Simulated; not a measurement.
Input (B2GP-PLYP/def2-TZVPD):

Input:
```yaml
crystal:
  periodic: [false, false, false]
  atoms:
    - {symbol: Hf, position_ang: [-0.00000000, -0.00000000, -0.02516637]}
    - {symbol: H, position_ang: [0.00000000, 0.00000000, 1.81197847]}
basis:
  gaussian:
    orbitals: def2-TZVPD
hamiltonian:
  xc: {name: B2GP-PLYP}
magnetization: {spin_polarized: true, initial_magnetization: 1}
correlation: {electrons: outside_noble_gas}
```

End of the output:

```
mean field: 0.15 GiB planned
mean field evaluation 1: about -1310.5710 eV, gradient 1.1e1 eV
mean field evaluation 2: about -1310.5719 eV, gradient 1.1e1 eV
mean field evaluation 4: about -1311.6732 eV, gradient 1.0e0 eV
mean field evaluation 8: about -1311.7356 eV, gradient 2.9e-1 eV
mean field evaluation 16: about -1311.7974 eV, gradient 5.3e-2 eV
mean field evaluation 32: about -1311.7976 eV, gradient 2.9e-5 eV
mean field evaluation 64: about -1311.9438 eV, gradient 1.6e-8 eV
mean field evaluation 96: about -1311.9143 eV, gradient 3.6e-1 eV
mean field evaluation 128: about -1311.9185 eV, gradient 4.6e-1 eV
mean field -1311.94382439 eV, -48.2130462788 hartree, gradient 1.5e-7 eV, S^2 0.884737; 7 other end points of the search recorded, 0 dependent functions left out
4 core orbitals not correlated
reference -1311.94390572 eV, -48.2130492676 hartree; 3, 2 occupied and 45, 46 virtual orbitals, 456 factors
second order -2.08372152 eV of doubles, -0.00000000 eV of singles
Total energy: -1312.69404546 eV, -48.2406163948 hartree
```

The spin state was set by rule; other spins were not relaxed.

The determinant is spin-contaminated: <S^2> is 0.88 against 0.75 for a pure state.
